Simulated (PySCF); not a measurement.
H$_{2}$BClS$_{2}$ (SMILES SB(S)Cl), singlet, at a GFN2-xTB geometry; PBE0/6-31G, IEF-PCM(water) (PySCF).

A correct input:

PySCF was given this input:
```python
from pyscf import gto, scf, dft, solvent

mol = gto.M(
    atom='''
B    -0.031512   -0.015353    0.001122
Cl   -1.579891   -0.769739    0.056263
S     0.097863    1.590098   -0.819757
H     1.400304    1.805869   -0.644508
S     1.358197   -0.880691    0.767905
H     2.318436    0.005939    0.512077
''',
    basis='6-31g',
    charge=0,
    spin=0,
    verbose=4,
)

mf = dft.RKS(mol)
mf.xc = 'pbe0'
mf = mf.PCM()
mf.with_solvent.method = 'IEF-PCM'
mf.with_solvent.eps = 78.3553
mf.kernel()
```

It converges to -1282.13381 Eh.

Edit:
```diff
 mf = mf.PCM()
-mf.with_solvent.method = 'IEF-PCM'
+mf.with_solvent.method = 'IEFPCM-SMD'
 mf.with_solvent.eps = 78.3553
```

Q: Predict the outcome of the edited job.

A: The model's name is misspelt. The program stops before any SCF cycle: `RuntimeError: Unknown implicit solvent model: IEFPCM-SMD`.

Edit:
```diff
 mf.with_solvent.method = 'IEF-PCM'
-mf.with_solvent.eps = 78.3553
+mf.with_solvent.eps = 1.78
 mf.kernel()
```

Q: What does the program do after this edit?

A: The optical dielectric constant of water was typed for the static one. The run ends without an error, but with the wrong result: -1282.12634 Eh against -1282.13381 Eh for the correct input (4.69 kcal/mol).
